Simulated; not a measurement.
B, configuration 1s1.5 2s2 2p1 3d0.5 (fractional occupations, a model configuration). All-electron calculation, scalar-relativistic Kohn-Sham, PBE, spin-polarised, spherical densities, point nucleus; open shells are filled with parallel spins first. Program: a radial shooting solver on a logarithmic mesh with Libxc functionals.

Normalised radial functions P(r) = r R(r), r in bohr:

```
   r/bohr * 1s down (the largest magnitude, 1.58, reaches the edge; | marks zero)
  0.01715 |           *
   0.0225 |              *
   0.0293 |                  *
  0.03846 |                      *
  0.05008 |                            *
  0.06574 |                                  *
   0.0856 |                                        *
   0.1124 |                                               *
   0.1463 |                                                   *
    0.192 |                                                      *
   0.2501 |                                                     *
   0.3282 |                                                *
   0.4274 |                                       *
    0.561 |                           *
   0.7305 |                *
   0.9588 |       *
    1.249 |  *
    1.639 |*
    2.134 *
    2.801 *
    3.676 *
    4.787 *
    6.284 *
    8.182 *
    10.74 *
    13.98 *
    18.36 *
     23.9 *
    31.37 *
    40.85 *
```

1s down: eigenvalue -200.58 eV, 0 radial nodes, <r> = 0.321 bohr, 90 % of the charge inside 0.576 bohr.

Time and hardware: the run behind this needed 0.3 s of wall time on one thread (processor not recorded).
